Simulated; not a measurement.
Computed with an electronic-structure code on PBE0-D4/def2-TZVP structures; ΔE is electronic, products minus reactants. CCSD(T)/CBS is the MP2 limit (def2-TZVPP, def2-QZVPP) plus CCSD(T) − MP2 in def2-TZVPP, frozen cores. Functionals use def2-TZVPP. B3LYP here is the variant with VWN-RPA as its local correlation; programs differ in this. Elements past krypton have def2 core potentials. For Sn outer-core shells are correlated without core-valence functions, which leaves a few kJ/mol of doubt a bond. One conformer a species, not always the lowest.

Consider the cleavage of the B–Sn bond: `[BH2][SnH2][OH]` + `C[SiH](O)F` → `BO[SiH](C)F` + `[OH][SnH3]`.

| level | ΔE (kcal/mol) | difference from CCSD(T)/CBS |
| --- | --- | --- |
| PBE-D4 | -34.6 | 0.2 |
| PBE0-D4 | -35.0 | -0.2 |
| ωB97X-V | -36.2 | -1.4 |
| r2SCAN | -36.2 | -1.4 |
| B3LYP | -36.9 | -2.1 |
| HF/def2-TZVPP | -38.6 | -3.8 |
| MP2/def2-TZVPP | -35.9 | -1.1 |
| CCSD/def2-TZVPP | -35.7 | -0.9 |
| HF/def2-QZVPP | -38.9 | -4.1 |
| MP2/CBS(def2) | -34.9 | -0.1 |
| CCSD(T)/CBS | -34.8 | 0 |

Largest T1 diagnostic among the species: 0.014.

In def2-TZVPP, CCSD(T) changes the Hartree–Fock value by +2.9 kcal/mol (the triples alone add +0.0 kcal/mol) and MP2 changes it by +2.7 kcal/mol.

CCSD(T)/CBS has its own doubt, a few kJ/mol and more with outer-core shells, so smaller differences from it don't rank the levels.

Wall-clock times of runs on species here (6 to 11 atoms): PBE-D4/def2-TZVPP single point (4 runs), 0.8 to 2.5 s each on 2 to 4 threads; CCSD(T)/def2-QZVPP single point, 1.9 min on 4 threads. They ran on Arm Neoverse V1 or Arm Neoverse V2 (where recorded). Some hosts were shared, so the times are rough. The program was a development build.
